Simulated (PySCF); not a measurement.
Excitations are Tamm–Dancoff values on a coarser integration grid. The basis has no diffuse functions, so Rydberg states are missing or too high.

Z-matrix (Å, degrees):
```
C
H 1 1.0904
N 1 1.4325 2 118.34
H 3 1.0124 1 111.05 2 -59.90
H 3 1.0124 4 107.69 1 -121.79
C 1 1.4953 2 115.78 3 146.16
H 6 1.0825 1 116.31 2 -146.16
H 6 1.0827 7 115.36 1 -145.20
C 1 1.4953 2 115.78 3 -146.16
H 9 1.0825 1 116.31 2 146.16
H 9 1.0827 10 115.36 1 145.20
```
Charge 0, multiplicity 1.

Give the brightest of the four lowest singlets (TDA), T1 excitation (TDA), S1 oscillator strength, S1 excitation (TDA) and S1–T1 gap (TDA) at the level PBE0-D4/def2-TZVP in PySCF.


| Quantity | Value |
|---|---|
| brightest of the four lowest singlets (TDA) | 7.79 eV |
| T1 excitation (TDA) | 6.33 eV |
| S1 oscillator strength | 0.014 |
| S1 excitation (TDA) | 6.71 eV |
| S1–T1 gap (TDA) | 0.37 eV |
